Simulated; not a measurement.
Total energies of GaH2(OEt) (C2H7GaO) from the program at PBE-D4/def2-TZVPD, gas phase (1 Eh = 27.2114 eV = 2625.5 kJ/mol). The reference geometry is relaxed at r2SCAN-D4/def2-SVP.

```xyz
11

Ga    0.0977   -1.4990    1.6756
H     0.8368   -1.5688    3.0368
H    -1.1375   -2.2885    1.1387
O     0.8131   -0.3127    0.5497
C     0.3154   -0.0216   -0.7384
C    -0.2954    1.3678   -0.7797
H     1.1570   -0.0790   -1.4557
H    -0.4351   -0.7713   -1.0687
H    -0.6228    1.6258   -1.7998
H    -1.1693    1.4302   -0.1105
H     0.4401    2.1171   -0.4480
```

```tsv
state	geometry	energy (Eh)
charge 0 singlet	reference	-2080.08417
charge -1 doublet	reference	-2080.07656
free Ga atom (doublet)	–	-1924.51534
free H atom (doublet)	–	-0.49962
free O atom (triplet)	–	-75.01069
free C atom (triplet)	–	-37.79605
```

(1) Work out the vertical electron affinity, to the doublet.

(2) What is the binding energy per atom against free atoms?

(1) E(charge 0 singlet) − E(charge -1 doublet) = -2080.08417 − (-2080.07656) = -0.00761 Eh = -0.21 eV; negative, so the extra electron isn't bound.

(2) Atoms: 1 × (-1924.51534) + 7 × (-0.49962) + 1 × (-75.01069) + 2 × (-37.79605) = -2078.61547 Eh. Binding: -2078.61547 − (-2080.08417) = 1.46870 Eh = 39.97 eV, or 3.63 eV for each of 11 atoms (no zero-point energy, no counterpoise term).

At PBE-D4/def2-TZVPD the highest occupied level of the charge -1 doublet lies above zero (up to 2.44 eV). By energy differences it is unbound by 0.21 eV (vertical, against the charge 0 singlet, at PBE-D4/def2-TZVPD) and held by the finite basis.

Of two timed runs behind this (PBE-D4/def2-TZVPD single point; inputs of 11 atoms), the shorter took 7.5 s of wall time and the longer 14 s, on 4 threads of Intel Xeon at 2.5 GHz. Launch command: `dft run in.yaml --threads 4 --pin off --events-out ev --progress --plain --max-ram 3916MiB`. The hosts were shared, so the times are rough. The program was a development build.
